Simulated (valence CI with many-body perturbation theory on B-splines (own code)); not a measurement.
**Db55+: calculated level list**

Method: valence CI with perturbative core correlation (CI+MBPT): four valence electrons over a frozen Dirac-Fock core [Kr] 4d10, a basis of 7 s, 7 p, 7 d, 7 f, 4 g, 2 h functions for each j, with the one-electron correlation potential Σ1, the two-electron term Σ2, the three-electron term Σ3, Breit, model QED; selected CI, second order for the rest, scaled by the run's own slope (own B-spline code, finite nucleus).

No measured spectrum was set against this ion. As an estimate, large intervals hold to a few tenths of a per cent, small ones and those within an open d or f shell to about a per cent. The list stops below the first excitations out of the core. The start configuration was taken from a lighter ion of the sequence.

Levels 1 to 45 of 107, with energies above the lowest level, (4f5/2^4) J=4. "Leading %" is the weight of the configuration and term that name the level; weights of strongly mixed levels are sums over their largest components and can fall short. In the jj column 3d3/2^4 stands for four electrons in 3d with j = 3/2. Lifetimes count E1, E2, E3, M1 and M2 decay at the calculated energies, and are blank where another channel may lead or the interval is too uncertain; long ones can be off by a factor of two.

| No. | Configuration | Term | J | E (cm⁻¹) | Leading % | Lifetime | Second component | Leading jj |
| --- | --- | --- | --- | --- | --- | --- | --- | --- |
| 1 | 4f4 | 3H | 4 | 0 | 40 |  | 36 % 4f4 5I | 4f5/2^4 (96 %) |
| 2 | 4f4 | 3F | 2 | 53924 | 39 | 25.2 s | 17 % 4f4 3D | 4f5/2^4 (99 %) |
| 3 | 4f4 | 3P | 0 | 172420 | 60 | 112 ms | 27 % 4f4 5D | 4f5/2^4 (98 %) |
| 4 | 4f4 | 5I | 5 | 211730 | 66 | 3.03 μs | 27 % 4f4 3H | 4f5/2^3 4f7/2 (97 %) |
| 5 | 4f4 | 5I | 4 | 242560 | 36 | 3.85 μs | 19 % 4f4 3F | 4f5/2^3 4f7/2 (96 %) |
| 6 | 4f4 | 5F | 1 | 256090 | 58 | 6.37 μs | 35 % 4f4 3D | 4f5/2^3 4f7/2 (99 %) |
| 7 | 4f4 | 3K | 6 | 260930 | 43 | 455 μs | 26 % 4f4 5I | 4f5/2^3 4f7/2 (94 %) |
| 8 | 4f4 | 3L | 7 | 268420 | 38 | 179 ms | 34 % 4f4 3K | 4f5/2^3 4f7/2 (97 %) |
| 9 | 4f4 | 3G | 3 | 270950 | 46 | 9.37 μs | 21 % 4f4 5F | 4f5/2^3 4f7/2 (99 %) |
| 10 | 4f4 | 3M | 8 | 273400 | 34 | 1.09 s | 27 % 4f4 1L | 4f5/2^3 4f7/2 (98 %) |
| 11 | 4f4 | 5G | 2 | 274760 | 39 | 6.97 μs | 17 % 4f4 3D | 4f5/2^3 4f7/2 (99 %) |
| 12 | 4f4 | 5G | 3 | 282090 | 36 | 2.98 μs | 33 % 4f4 3F | 4f5/2^3 4f7/2 (99 %) |
| 13 | 4f4 | 3P | 2 | 295490 | 30 | 19.1 μs | 20 % 4f4 1D | 4f5/2^3 4f7/2 (97 %) |
| 14 | 4f4 | 3I | 5 | 316170 | 24 | 37.6 μs | 23 % 4f4 3G | 4f5/2^3 4f7/2 (97 %) |
| 15 | 4f4 | 3F | 4 | 348780 | 29 | 56.6 μs | 25 % 4f4 1G | 4f5/2^3 4f7/2 (96 %) |
| 16 | 4f4 | 5D | 1 | 373950 | 58 | 4.51 μs | 42 % 4f4 3P | 4f5/2^3 4f7/2 (98 %) |
| 17 | 4f4 | 3G | 4 | 398810 | 21 | 31.6 μs | 20 % 4f4 3H | 4f5/2^3 4f7/2 (89 %) |
| 18 | 4f4 | 3H | 6 | 401630 | 30 | 242 μs | 24 % 4f4 1I | 4f5/2^3 4f7/2 (95 %) |
| 19 | 4f4 | 3G | 5 | 429020 | 26 | 41.6 μs | 24 % 4f4 3H | 4f5/2^3 4f7/2 (85 %) |
| 20 | 4f4 | 3F | 3 | 430780 | 27 | 70.0 μs | 21 % 4f4 5D | 4f5/2^3 4f7/2 (89 %) |
| 21 | 4f4 | 5D | 2 | 431440 | 33 | 29.7 μs | 16 % 4f4 3P | 4f5/2^3 4f7/2 (87 %) |
| 22 | 4f4 | 5I | 6 | 453230 | 61 | 1.65 μs | 25 % 4f4 3K | 4f5/2^2 4f7/2^2 (96 %) |
| 23 | 4f4 | 5I | 7 | 480790 | 47 |  | 33 % 4f4 3L | 4f5/2^2 4f7/2^2 (95 %) |
| 24 | 4f4 | 3M | 8 | 492690 | 39 | 3.50 μs | 32 % 4f4 3K | 4f5/2^2 4f7/2^2 (96 %) |
| 25 | 4f4 | 3H | 4 | 499700 | 26 | 1.63 μs | 21 % 4f4 5F | 4f5/2^2 4f7/2^2 (97 %) |
| 26 | 4f4 | 5I | 5 | 502310 | 20 | 2.17 μs | 19 % 4f4 3G | 4f5/2^2 4f7/2^2 (95 %) |
| 27 | 4f4 | 5F | 2 | 508560 | 59 | 2.02 μs | 32 % 4f4 1D | 4f5/2^2 4f7/2^2 (98 %) |
| 28 | 4f4 | 3G | 3 | 512310 | 43 | 2.19 μs | 27 % 4f4 5F | 4f5/2^2 4f7/2^2 (99 %) |
| 29 | 4f4 | 3P | 1 | 522920 | 62 | 3.04 μs | 26 % 4f4 5F | 4f5/2^2 4f7/2^2 (98 %) |
| 30 | 4f4 | 5S | 2 | 525920 | 42 | 2.46 μs | 22 % 4f4 1D | 4f5/2^2 4f7/2^2 (95 %) |
| 31 | 4f4 | 3M | 9 | 527500 | 73 | 4.77 μs | 27 % 4f4 3L | 4f5/2^2 4f7/2^2 (100 %) |
| 32 | 4f4 | 3L | 8 | 532700 | 59 | 9.66 μs | 34 % 4f4 1L | 4f5/2^2 4f7/2^2 (98 %) |
| 33 | 4f4 | 3F | 4 | 536640 | 42 | 3.41 μs | 19 % 4f4 5F | 4f5/2^2 4f7/2^2 (97 %) |
| 34 | 4f4 | 3P | 0 | 544160 | 90 | 8.41 μs | 9 % 4f4 5D | 4f5/2^2 4f7/2^2 (99 %) |
| 35 | 4f4 | 3H | 5 | 546220 | 38 |  | 26 % 4f4 3I | 4f5/2^2 4f7/2^2 (95 %) |
| 36 | 4f4 | 3I | 6 | 546910 | 46 | 5.48 μs | 31 % 4f4 3H | 4f5/2^2 4f7/2^2 (98 %) |
| 37 | 4f4 | 3F | 2 | 548070 | 38 | 2.17 μs | 29 % 4f4 5G | 4f5/2^2 4f7/2^2 (98 %) |
| 38 | 4f4 | 5G | 4 | 553980 | 34 | 2.20 μs | 18 % 4f4 1G | 4f5/2^2 4f7/2^2 (89 %) |
| 39 | 4f4 | 3D | 3 | 557810 | 37 | 4.83 μs | 36 % 4f4 3F | 4f5/2^2 4f7/2^2 (94 %) |
| 40 | 4f4 | 3I | 7 | 558340 | 37 |  | 31 % 4f4 1K | 4f5/2^2 4f7/2^2 (97 %) |
| 41 | 4f4 | 1I | 6 | 565970 | 33 | 6.60 μs | 29 % 4f4 3H | 4f5/2^2 4f7/2^2 (94 %) |
| 42 | 4f4 | 1N | 10 | 577710 | 57 | 1.02 ms | 43 % 4f4 3M | 4f5/2^2 4f7/2^2 (98 %) |
| 43 | 4f4 | 3H | 4 | 589140 | 39 | 3.70 μs | 28 % 4f4 3F | 4f5/2^2 4f7/2^2 (99 %) |
| 44 | 4f4 | 3H | 5 | 595430 | 27 |  | 25 % 4f4 3I | 4f5/2^2 4f7/2^2 (90 %) |
| 45 | 4f4 | 3K | 6 | 597390 | 40 | 4.36 μs | 29 % 4f4 5G | 4f5/2^2 4f7/2^2 (96 %) |

Where two levels of one J and parity lie close, their mixing, g and order are uncertain.

The ionisation energy to 4f3 4I°_9/2 of the next ion comes out as 3248 eV. All 107 levels together are meant to be complete up to 2457300 cm⁻¹.

Timing: the run behind this took 2.3 min (wall time) on one thread of Intel Xeon at 2.3 GHz. The host was shared, so the time is rough.
